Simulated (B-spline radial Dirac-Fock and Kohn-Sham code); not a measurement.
## Ionisation energies of fermium ions, computed and tabulated

Level of theory: Dirac-Fock (average of configuration) total-energy differences with a finite nucleus, the Breit interaction including its frequency dependence, and self-energy and vacuum-polarisation corrections; an atomic code on a B-spline grid. Each value is the difference of the configuration-average energies of two neighbouring ions in their tabulated ground configurations. Correlation and solid-state effects are left out. NIST's values refer to the lowest levels; many for high charge states are themselves semi-empirical or theoretical. Where a p, d or f shell is open in either ion the computed value averages over both j values and all terms, while the table refers to the lowest levels; that difference holds spin-orbit splitting (largest in heavy or highly charged ions), term energies where several electrons share open shells, and correlation, and it can reach 10 % or more.

| ion | configuration | computed (eV) | NIST (eV) | kind | NIST − computed (eV) |
| --- | --- | --- | --- | --- | --- |
| Fm⁴⁴⁺ | [Kr] 4d10 4f10 | 2223.7 | 2120 ± 110 | theoretical | -103.73 |
| Fm⁴⁵⁺ | [Kr] 4d10 4f9 | 2303.0 | 2210 ± 110 | theoretical | -93.00 |
| Fm⁴⁶⁺ | [Kr] 4d10 4f8 | 2383.3 | 2300 ± 120 | theoretical | -83.31 |
| Fm⁴⁷⁺ | [Kr] 4d10 4f7 | 2464.6 | 2390 ± 120 | theoretical | -74.65 |
| Fm⁴⁸⁺ | [Kr] 4d10 4f6 | 2547.0 | 2490 ± 120 | theoretical | -57.01 |
| Fm⁴⁹⁺ | [Kr] 4d10 4f5 | 2630.4 | 2590 ± 120 | theoretical | -40.40 |
| Fm⁵⁰⁺ | [Kr] 4d10 4f4 | 2714.8 | 2680 ± 140 | theoretical | -34.81 |
| Fm⁵¹⁺ | [Kr] 4d10 4f3 | 2800.2 | 2760 ± 140 | theoretical | -40.23 |
| Fm⁵²⁺ | [Kr] 4d10 4f2 | 2886.7 | 2850 ± 150 | theoretical | -36.66 |
| Fm⁵³⁺ | [Kr] 4d10 4f1 | 2974.1 | 2950 ± 150 | theoretical | -24.10 |
| Fm⁵⁴⁺ | [Kr] 4d10 | 3436.8 | 3403 ± 5 | theoretical | -33.84 |

Question: Where in this range is the largest relative jump, and why?

Answer: From Fm⁵³⁺ (2974.1 eV) to Fm⁵⁴⁺ (3436.8 eV), a factor of 1.16. The configuration goes from [Kr] 4d10 4f1 to [Kr] 4d10, so the next electron comes out of a deeper subshell.
